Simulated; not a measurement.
Q: Md42+, configuration [Kr] 4d10 4f13 (the NIST ground configuration). All-electron calculation, scalar-relativistic Kohn-Sham, LDA (Slater exchange, VWN5 correlation), spin-polarised, spherical densities, finite nucleus; open shells are filled with parallel spins first (spin-orbit coupling, left out, can overturn this in heavy ions); Fermi nuclear charge, rms radius 5.89 fm (estimated from 0.836 A^(1/3) + 0.57 fm). Program: a radial shooting solver on a logarithmic mesh with Libxc functionals. Some entries of the table are withheld. Estimate them.

orbital  occ.  eigenvalue (hartree)  r(max) (bohr)  <1/r> (bohr^-1)
1s down     1             -5427.712       0.006782            146.6
1s up       1             -5427.712       0.006782            146.6
2s up       1             -1099.510        0.04156            34.65
2s down     1             -1099.506        0.04156            34.65
2p up       3             -891.6156        0.03659            27.28
2p down     3             -891.6122        0.03659            27.28
3s up       1             -326.8418         0.1184            12.66
3s down     1             -326.7873         0.1184            12.67
3p up       3             -270.2172         0.1235            10.63
3p down     3             -270.1579         0.1235            10.63
3d up       5             -228.1836         0.1013            9.746
3d down     5             -228.1358         0.1013            9.747
4s up       1             -126.1382         0.2605            5.646
4s down     1             -126.0601         0.2605            5.644
4p up       3             -107.2784         0.2820            4.860
4p down     3             -107.2067         0.2821            4.858
4d up       5             -91.03329         0.2826            4.420
4d down     5             -90.96300         0.2826            4.418
4f up       7             -75.12029         0.2378            4.113
4f down     6             -75.03928         0.2378            4.112
5s up       0             -64.65175            (1)            2.934
5s down     0             -64.61563            (2)            2.932
5p up       0             -57.21819         0.5465            2.612
5p down     0             -57.18702         0.5467            2.611

A: 
(1) 5s up r(max) (bohr): 0.5016
(2) 5s down r(max) (bohr): 0.5018

Time and hardware: the calculation behind this took 0.21 s on one thread (processor not recorded).
